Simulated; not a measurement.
Species: Es-. Configuration: [Rn] 5f12 7s2.

All-electron calculation, scalar-relativistic Kohn-Sham, r2SCAN, spin-unpolarised, spherical densities, finite nucleus; meta-GGA in the generalised Kohn-Sham scheme; Fermi nuclear charge, rms radius 5.85 fm (estimated from 0.836 A^(1/3) + 0.57 fm); hard spherical wall at 5 bohr. Program: a radial shooting solver on a logarithmic mesh with Libxc functionals.

Energy parts (eV):
total: -919692.77
kinetic: 1117764.20
electron-nucleus: -2363248.02
Hartree: 340509.58
exchange-correlation: -14718.52

Orbitals (lengths in bohr, moments of r in powers of bohr):
orbital  occ.  eigenvalue (eV)      <r^2>      <r>   <1/r>
1s          2        -139119.4  0.0002114  0.01220   140.8
2s          2        -26797.88   0.003124  0.05114   33.28
2p          6        -21634.85   0.002917  0.04873   26.56
3s          2        -6924.873    0.02003   0.1321   12.18
3p          6        -5511.539    0.02217   0.1381   10.32
3d         10        -4417.770    0.01862   0.1263   9.472
4s          2        -1833.167    0.09096   0.2840   5.331
4p          6        -1371.643     0.1083   0.3089   4.600
4d         10        -952.8131     0.1173   0.3195   4.147
4f         14        -527.2019     0.1118   0.3101   3.804
5s          2        -406.5669     0.3759   0.5800   2.447
5p          6        -260.0243     0.4833   0.6563   2.087
5d         10        -117.2749     0.6554   0.7595   1.753
5f         12          11.4141      1.922    1.224   1.131
6s          2         -43.4008      1.884    1.296   1.025
6p          6         -10.6182      3.261    1.693  0.7647
6d          0          13.2065      7.721    2.650  0.4515
6f          0          28.4472      10.91    3.162  0.4190
7s          2           9.4569      9.637    2.995  0.4060
7p          0          17.6974      10.72    3.134  0.4119

The highest occupied level is 5f at 11.414 eV. The density falls to 0.001 e/bohr^3 at r = 4.42 bohr.

Time and hardware: the calculation behind this needed 0.2 s of wall time on one thread (processor not recorded).
